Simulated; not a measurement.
Results of a calculation; reference values are marked as such.
All-electron atom: Og in [Rn] 5f14 6d9.5 7s2 7p6 7d0.5 (fractional occupations, a model configuration). Code: a radial shooting solver on a logarithmic mesh with Libxc functionals. Model: scalar-relativistic Kohn-Sham, RPBE, spin-polarised, spherical densities, point nucleus; open shells are filled with parallel spins first (spin-orbit coupling, left out, can overturn this in heavy ions).

Unscreened Slater integrals over Kohn-Sham orbitals (cm^-1). They are taken over the spin-up orbitals.

integral    value
F0(7d,7d)   17544
F2(7d,7d)  8147.7
F4(7d,7d)  5108.2
F0(7d,7p)   24659
F2(7d,7p)  4612.5
G1(7d,7p)  2848.6
G3(7d,7p)  1745.2
F0(7d,7s)   24939
G2(7d,7s)  427.07
F0(7d,6d)   25055
F2(7d,6d)  1650.9
F4(7d,6d)  459.26
G0(7d,6d)  168.13
G2(7d,6d)  220.77
G4(7d,6d)  186.50
F0(7p,7p)   76709
F2(7p,7p)   41854
F0(7p,7s)   88558
G1(7p,7s)   40997
F0(7p,6d)   93492
F2(7p,6d)   32650
G1(7p,6d)   12338
G3(7p,6d)   10527
F0(7s,7s)  112890
F0(7s,6d)  126620
G2(7s,6d)   42437
F0(6d,6d)  153140
F2(6d,6d)   82910
F4(6d,6d)   56577

Derived for the open shells (J is the average intra-shell exchange parameter used in DFT+U). 6d: Racah B = F2/49 - 5 F4/441 = 1051 cm^-1, C = 35 F4/441 = 4490 cm^-1, C/B = 4.27, F4/F2 = 0.682, J = (F2 + F4)/14 = 9963 cm^-1. 7d: Racah B = F2/49 - 5 F4/441 = 108.4 cm^-1, C = 35 F4/441 = 405.4 cm^-1, C/B = 3.74, F4/F2 = 0.627, J = (F2 + F4)/14 = 946.9 cm^-1.

The run behind this took 1 s of wall time on one thread (processor not recorded).
